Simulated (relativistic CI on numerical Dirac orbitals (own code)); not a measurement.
Electric-dipole lines of Rg101+

Calculated at this level of theory: Dirac-Coulomb-Breit CI, separate exchange-only KLI orbitals for each configuration, model QED, unscaled Slater integrals (own radial code, finite nucleus).

Configuration list (outside the closed core 1s2): 2s2 2p6, 2s2 2p5 3s, 2s2 2p5 3p, 2s2 2p5 3d, 2s 2p6 3s, 2s2 2p5 4s, 2s 2p6 3p, 2s2 2p5 4p, 2s2 2p4 3s2, 2s2 2p5 4d, 2s2 2p5 4f, 2s 2p6 3d, 2s2 2p4 3s 3p, 2s2 2p4 3s 3d, 2s2 2p4 3p2, 2s2 2p4 3p 3d. Levels of other configurations are missing.

| λ vac (nm) | Lower | Upper | A (s⁻¹) | log gf | S velocity/length |
| --- | --- | --- | --- | --- | --- |
| 0.03875 | 2s2 2p6 1S_0 [1] | 2s2 2p5 3d 3D°_1 [53] | 1.10e+16 | -0.13 | 0.99 |
| 0.05548 | 2s2 2p5 3s 1P°_1 [3] | 2s2 2p4 3s 3d 1D_2 [137] | 4.25e+15 | -0.01 | 0.99 |
| 0.05551 | 2s2 2p5 3s 3P°_2 [2] | 2s2 2p4 3s 3d 3D_3 [136] | 4.78e+15 | 0.19 | 0.99 |
| 0.05553 | 2s2 2p5 3p 3D_2 [4] | 2s2 2p4 3p 3d 3F°_3 [149] | 4.72e+15 | 0.18 | 0.99 |
| 0.05555 | 2s2 2p5 3p 3P_1 [5] | 2s2 2p4 3p 3d 3P°_2 [148] | 4.32e+15 | 0.00 | 0.98 |
| 0.05568 | 2s2 2p5 3s 1P°_1 [3] | 2s2 2p4 3s 3d 1D_2 [135] | 8.40e+15 | 0.29 | 0.99 |
| 0.05569 | 2s2 2p5 3s 1P°_1 [3] | 2s2 2p4 3s 3d 3P_1 [134] | 8.87e+15 | 0.09 | 0.99 |
| 0.05569 | 2s2 2p5 3s 3P°_2 [2] | 2s2 2p4 3s 3d 3P_2 [133] | 9.18e+15 | 0.33 | 0.99 |
| 0.05571 | 2s2 2p5 3s 3P°_2 [2] | 2s2 2p4 3s 3d 3D_3 [132] | 9.88e+15 | 0.51 | 0.99 |
| 0.05572 | 2s2 2p5 3p 3D_2 [4] | 2s2 2p4 3p 3d 3D°_2 [147] | 4.54e+15 | 0.02 | 0.99 |
| 0.05572 | 2s2 2p5 3p 3P_1 [5] | 2s2 2p4 3p 3d 3D°_2 [147] | 5.89e+15 | 0.14 | 0.99 |
| 0.05573 | 2s2 2p5 3p 3D_2 [4] | 2s2 2p4 3p 3d 3F°_3 [146] | 9.84e+15 | 0.51 | 0.99 |
| 0.05574 | 2s2 2p5 3p 3P_1 [5] | 2s2 2p4 3p 3d 3P°_1 [145] | 9.42e+15 | 0.12 | 0.99 |
| 0.05574 | 2s2 2p5 3p 3D_2 [4] | 2s2 2p4 3p 3d 3P°_2 [144] | 6.10e+15 | 0.15 | 0.98 |
| 0.05575 | 2s2 2p5 3p 3P_1 [5] | 2s2 2p4 3p 3d 3P°_2 [144] | 4.05e+15 | -0.02 | 0.98 |
| 0.05607 | 2s2 2p6 1S_0 [1] | 2s2 2p5 3d 1P°_1 [17] | 1.52e+16 | 0.33 | 0.99 |
| 0.06844 | 2s2 2p5 3p 3D_2 [4] | 2s2 2p4 3s 3p 1D°_2 [66] | 1.70e+15 | -0.22 | 0.96 |
| 0.10891 | 2s2 2p5 3d 3F°_3 [11] | 2s 2p6 3d 3D_2 [59] | 1.23e+15 | 0.04 | 0.99 |
| 0.10891 | 2s2 2p5 3d 3F°_4 [14] | 2s 2p6 3d 3D_3 [60] | 1.13e+15 | 0.15 | 0.99 |
| 0.10892 | 2s2 2p5 3p 3D_3 [6] | 2s 2p6 3p 3P°_2 [56] | 1.14e+15 | 0.01 | 0.98 |
| 0.10907 | 2s2 2p5 3s 3P°_2 [2] | 2s 2p6 3s 3S_1 [46] | 1.40e+15 | -0.12 | 0.99 |
| 0.10909 | 2s2 2p5 3p 3D_2 [4] | 2s 2p6 3p 3P°_1 [48] | 1.42e+15 | -0.12 | 0.99 |
| 0.11731 | 2s2 2p5 3p 3D_2 [4] | 2s2 2p5 4d 3F°_3 [30] | 4.16e+14 | -0.22 | 0.97 |
| 0.15799 | 2s2 2p5 3p 1P_1 [7] | 2s2 2p5 4d 1D°_2 [35] | 4.67e+14 | -0.06 | 0.99 |
| 0.15805 | 2s2 2p5 3p 3D_3 [6] | 2s2 2p5 4d 3F°_4 [34] | 7.40e+14 | 0.40 | 0.99 |
| 0.15834 | 2s2 2p5 3p 3P_2 [8] | 2s2 2p5 4d 3D°_3 [36] | 5.92e+14 | 0.19 | 0.99 |
| 0.16255 | 2s2 2p5 3d 3F°_2 [52] | 2s2 2p5 4f 3G_3 [94] | 1.52e+15 | 0.62 | 1.00 |
| 0.16273 | 2s2 2p5 3d 3F°_3 [11] | 2s2 2p5 4f 3G_4 [38] | 1.52e+15 | 0.73 | 1.00 |
| 0.16280 | 2s2 2p5 3d 3P°_1 [12] | 2s2 2p5 4f 3F_2 [40] | 9.41e+14 | 0.27 | 1.00 |
| 0.16303 | 2s2 2p5 3d 3D°_2 [13] | 2s2 2p5 4f 3F_3 [41] | 1.21e+15 | 0.53 | 1.00 |
| 0.17275 | 2s2 2p5 3d 3F°_4 [14] | 2s2 2p5 4f 3G_5 [42] | 1.51e+15 | 0.87 | 1.00 |
| 0.17279 | 2s2 2p5 3d 3P°_2 [54] | 2s2 2p5 4f 3D_3 [109] | 1.37e+15 | 0.63 | 1.00 |
| 0.17291 | 2s2 2p5 3d 3F°_3 [55] | 2s2 2p5 4f 3G_4 [108] | 1.51e+15 | 0.78 | 1.00 |
| 0.17300 | 2s2 2p5 3d 1D°_2 [15] | 2s2 2p5 4f 1F_3 [44] | 1.23e+15 | 0.59 | 1.00 |
| 0.17335 | 2s2 2p5 3d 3D°_3 [16] | 2s2 2p5 4f 3F_4 [45] | 1.34e+15 | 0.74 | 1.00 |
| 0.17443 | 2s2 2p5 3d 1P°_1 [17] | 2s2 2p5 4f 1D_2 [43] | 1.20e+15 | 0.44 | 1.00 |
| 0.20052 | 2s2 2p5 3p 3D_3 [6] | 2s2 2p5 4s 3P°_2 [18] | 3.49e+14 | 0.02 | 1.01 |
| 0.37624 | 2s2 2p4 3s 3p 3D°_3 [65] | 2s2 2p4 3p2 3F_4 [105] | 2.29e+14 | 0.64 | 1.03 |
| 0.37932 | 2s2 2p5 3s 3P°_2 [2] | 2s2 2p5 3p 3P_2 [8] | 6.67e+13 | -0.14 | 1.01 |
| 0.38127 | 2s2 2p5 3s 1P°_1 [3] | 2s2 2p5 3p 3P_2 [8] | 6.56e+13 | -0.15 | 1.02 |
| 0.38232 | 2s2 2p5 3s 3P°_2 [2] | 2s2 2p5 3p 3D_3 [6] | 1.30e+14 | 0.30 | 1.02 |
| 0.38306 | 2s2 2p5 3p 3D_2 [4] | 2s2 2p5 3d 3F°_3 [11] | 9.63e+13 | 0.17 | 0.99 |
| 0.38400 | 2s2 2p5 3s 1P°_1 [3] | 2s2 2p5 3p 1P_1 [7] | 1.07e+14 | -0.15 | 1.02 |
| 0.93918 | 2s2 2p5 4s 3P°_2 [18] | 2s2 2p5 4p 3D_3 [25] | 3.07e+13 | 0.45 | 1.03 |
| 0.94486 | 2s2 2p5 4p 3D_2 [20] | 2s2 2p5 4d 3F°_3 [30] | 2.74e+13 | 0.41 | 1.03 |

Terms are leading LS components. Brackets give the number of a level in order of energy, since labels repeat. The list gives strong lines, with weight on those to low levels, among the lowest 149 of 387 levels, so that lines to higher ones, which can be the strongest, are missing. Levels whose partners in the same complex of configurations lie outside the list can be far off, and so can their lines. Rates are taken at the computed energies, electric ones in the length gauge. A velocity-to-length ratio far from 1 marks an uncertain rate.

At this charge energies of transitions that change n are usually good to better than 1 %, and those within a shell (Δn = 0) to a few per cent.

LS names give the leading component of a level, which can be under half, so a name can repeat, a term be missing and a line seem to break the LS rules.

The run behind this needed 1.1 s on one thread (processor not recorded).
